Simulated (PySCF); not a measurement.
Two species compared at the same levels of theory.

First species: C10H12O.
SMILES: `COc1c(C)ccc2c1CC2`

Second species: 1-fluorobicyclo[2.2.2]octane, C8H13F.
Z-matrix (Å and degrees, GFN2-xTB geometry), rows numbered from 1:
```
F 
C   1  1.3944
C   2  1.5253  1  108.73
C   3  1.5368  2  108.59  1  -178.97
C   4  1.5298  3  109.64  2    -1.82
C   5  1.5296  4  109.39  3   -58.88
C   2  1.5255  1  108.72  3   120.16
C   5  1.5298  4  109.56  3    60.91
C   2  1.5254  1  108.76  3  -119.90
H   3  1.0910  2  108.96  1    59.46
H   3  1.0910  2  108.83  1   -57.52
H   4  1.0910  3  110.40  2  -122.46
H   4  1.0909  3  110.50  2   118.82
H   5  1.0944  4  109.48  3  -178.95
H   6  1.0908  5  109.42  4  -177.52
H   6  1.0908  5  109.39  4   -59.99
H   7  1.0909  2  108.78  1    59.91
H   7  1.0908  2  108.97  1   -57.11
H   8  1.0909  5  109.24  4  -179.53
H   8  1.0908  5  109.56  4    62.98
H   9  1.0910  2  108.91  1    59.91
H   9  1.0908  2  108.94  1   -57.07
```

Levels: PBE0/pcSseg-1 for HOMO energy, LUMO energy and HOMO–LUMO gap. Geometries: GFN2-xTB. All species are isolated and taken at one optimised geometry, non-relativistic unless stated; the electronic structure was computed with PySCF and density fitting.

Dipoles, sizes and rotational constants follow the conformer. The torsions of the flexible species, by atom-mapped SMILES:
- `[CH3:1][O:2][c:3]1[c:4]([CH3:5])[cH:6][cH:7][c:8]2[c:9]1[CH2:10][CH2:11]2`: C1–O2–C3–C4 180°

The conformers of `FC12CCC(CC1)CC2` aren't listed.

```tsv
property	column X	column Y
HOMO energy	-6.19 eV	-8.13 eV
LUMO energy	0.18 eV	0.92 eV
HOMO–LUMO gap	6.37 eV	9.05 eV
```

Which column belongs to which species?

Column X is the first species and column Y the second. The first has 23 atoms and 80 electrons, the second 22 and 70.

How does each property change from the first species to the second?

HOMO energy -1.94 eV; LUMO energy +0.74 eV; HOMO–LUMO gap +2.68 eV.

Of two timed runs behind this (PBE0/pcSseg-1 NMR shielding; inputs of 22 to 23 atoms), the shorter took 44 s of wall time and the longer 57 s, on one thread of Arm Neoverse V1 (where recorded). Some hosts were shared, so the times are rough.
